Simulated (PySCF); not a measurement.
**Two-component Hartree-Fock for Ra(86+) (radium, charge +86)**

Start: 1s2. Calculated with PySCF 2.14 in an uncontracted even-tempered set (15 s from 37 bohr⁻², ratio 2.6; 13 p from 48 bohr⁻², ratio 2.6; 6 d from 50 bohr⁻², ratio 2.8; 3 f from 2100 bohr⁻², ratio 2.8): generalised Hartree-Fock with the X2C-1e Hamiltonian and a Gaussian nucleus; spin-orbit coupling (SO) screened by Boettger's factors.

```json
{"spinor shell": "1s1/2", "electrons": "2", "ε, screened SO (eV)": "-117206.3", "weight of nominal j (screened SO)": "1.000", "rms radius, screened SO (bohr)": "0.0162"}
```

```tsv
quantity	screened SO
E (hartree)	-8686.08687
M_J	0
⟨J²⟩	0.000
⟨L²⟩	0.000
⟨S²⟩	0.000
```

Breit and QED terms are absent; they matter most for the inner s and p1/2 levels.

Densities and radii are taken from the X2C orbitals without a picture-change correction, which distorts them close to the nucleus.
